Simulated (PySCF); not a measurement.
**NMR parameters of Cu(acnac)(SMe2)**

Cu(acnac)(SMe2), C7H14CuNOS, point group C1.

Cartesian coordinates in Å; atom numbers follow the order of the lines, from 1:
```xyz
25

Cu   -1.4553   -0.4672    0.0646
O     0.6168   -0.4847    0.0080
C     1.2553    0.6071   -0.0036
C     2.7609    0.4846   -0.0445
C     0.6980    1.8982    0.0212
C    -0.6717    2.2548    0.0609
C    -0.9950    3.7304    0.0596
N    -1.6811    1.4093    0.0880
H     3.2775    1.4527   -0.0815
H     3.1019   -0.0702    0.8441
H     3.0508   -0.1140   -0.9223
H     1.4045    2.7287    0.0053
H    -0.0959    4.3558    0.1279
H    -1.6562    3.9777    0.9053
H    -1.5308    3.9981   -0.8657
H    -2.5765    1.8896    0.1116
S    -1.7448   -2.6887    0.0223
C    -0.5694   -3.1209    1.3314
C    -0.7027   -3.0266   -1.4206
H     0.3322   -2.5024    1.2175
H    -0.3351   -4.1942    1.2840
H    -1.0566   -2.8983    2.2904
H     0.2107   -2.4192   -1.3500
H    -0.4710   -4.1005   -1.4724
H    -1.2765   -2.7363   -2.3108
```

GIAO calculations in PySCF 2.14 on the PBE0-D3(BJ)/def2-SVP structure: isolated species, non-relativistic, equivalent atoms averaged; basis pcSseg-1 (pcSseg-2 on Cu).

Question: Give the isotropic shieldings (ppm) with B3LYP, PBE, PBE0.

Answer: 
```json
{"atoms": "Cu1", "environment": "Cu bonded to N, O, S", "B3LYP": "738", "PBE": "464", "PBE0": "786"}
{"atoms": "S17", "environment": "sulfur bonded to 2 C, Cu", "B3LYP": "566", "PBE": "557", "PBE0": "600"}
{"atoms": "O2", "environment": "oxygen bonded to C, Cu", "B3LYP": "-36.7", "PBE": "-37.2", "PBE0": "-31.0"}
{"atoms": "N8", "environment": "nitrogen bonded to C, Cu, H", "B3LYP": "77.1", "PBE": "79.7", "PBE0": "82.5"}
{"atoms": "C3", "environment": "carbon bonded to 2 C, O", "B3LYP": "-12.1", "PBE": "-3.6", "PBE0": "-5.9"}
{"atoms": "C6", "environment": "carbon bonded to 2 C, N", "B3LYP": "4.4", "PBE": "14.4", "PBE0": "10.6"}
{"atoms": "C5", "environment": "carbon bonded to 2 C, H", "B3LYP": "80.3", "PBE": "80.1", "PBE0": "85.8"}
{"atoms": "C4", "environment": "carbon bonded to C, 3 H", "B3LYP": "149.1", "PBE": "150.3", "PBE0": "154.5"}
{"atoms": "C7", "environment": "carbon bonded to C, 3 H", "B3LYP": "150.3", "PBE": "151.2", "PBE0": "155.7"}
{"atoms": "C18/C19", "environment": "carbon bonded to S, 3 H", "B3LYP": "153.4", "PBE": "153.4", "PBE0": "159.7"}
{"atoms": "H16", "environment": "hydrogen on a nitrogen bonded to C, Cu", "B3LYP": "25.52", "PBE": "25.09", "PBE0": "25.41"}
{"atoms": "H12", "environment": "hydrogen on a carbon bonded to 2 C", "B3LYP": "26.61", "PBE": "26.21", "PBE0": "26.43"}
{"atoms": "H20/H21/H22/H23/H24/H25", "environment": "hydrogen on a carbon bonded to S", "B3LYP": "28.88", "PBE": "28.66", "PBE0": "28.78"}
{"atoms": "H9/H10/H11", "environment": "hydrogen on a carbon bonded to C", "B3LYP": "29.55", "PBE": "29.37", "PBE0": "29.43"}
{"atoms": "H13/H14/H15", "environment": "hydrogen on a carbon bonded to C", "B3LYP": "29.61", "PBE": "29.43", "PBE0": "29.48"}
{"atoms": "HOMO–LUMO gap (eV)", "environment": "–", "B3LYP": "4.43", "PBE": "2.49", "PBE0": "4.87"}
```

Question: And the chemical shifts, against references computed in the same way?

Answer: 
```csv
atoms,"nucleus, reference",B3LYP,PBE,PBE0
S17,"33S, CS2",-80,-66,-104
O2,"17O, H2O",370.7,371.8,365.6
N8,"15N, NH3",186.4,185.4,183.2
C3,"13C, TMS",191.3,183.6,190.3
C6,"13C, TMS",174.8,165.6,173.8
C5,"13C, TMS",98.9,99.9,98.6
C4,"13C, TMS",30.1,29.8,29.9
C7,"13C, TMS",29.0,28.8,28.7
C18/C19,"13C, TMS",25.8,26.6,24.7
H16,"1H, TMS",5.86,6.11,5.86
H12,"1H, TMS",4.77,4.99,4.84
H20/H21/H22/H23/H24/H25,"1H, TMS",2.50,2.53,2.49
H9/H10/H11,"1H, TMS",1.83,1.83,1.84
H13/H14/H15,"1H, TMS",1.77,1.77,1.78
```

Question: Which part of the shielding of Cu1 depends on the functional?

Answer: Diamagnetic: B3LYP 2414, PBE 2413, PBE0 2414 ppm; paramagnetic: B3LYP -1676, PBE -1949, PBE0 -1628 ppm. The diamagnetic part, set mainly by inner electrons, hardly moves; the paramagnetic part goes with low-lying magnetically allowed excitations and carries the spread.

The averaged H atoms aren't alike in the static structure (σ from 28 to 29 ppm); the average presumes fast exchange among these sites. Unscaled 17O shifts of doubly bonded oxygen tend to come out too high, by tens of ppm or more. Experimental scales use liquid or dissolved standards, which lie at an offset from isolated NH3 (liquid NH3: subtract about 20 ppm) and H2O (liquid H2O: subtract about 36 ppm). Unscaled 15N shifts of sp2 nitrogen come out 20 to 40 ppm too high even then.

Wall-clock times with 25 atoms in the input: B3LYP/pcSseg-1 Cu:pcSseg-2 NMR shielding, 38 s; PBE0/pcSseg-1 Cu:pcSseg-2 NMR shielding, 54 s; PBE/pcSseg-1 Cu:pcSseg-2 NMR shielding, 59 s. They ran on 2 threads of AMD EPYC 9R45. Each time covers all that its run computed. The hosts were shared, so the times are rough.
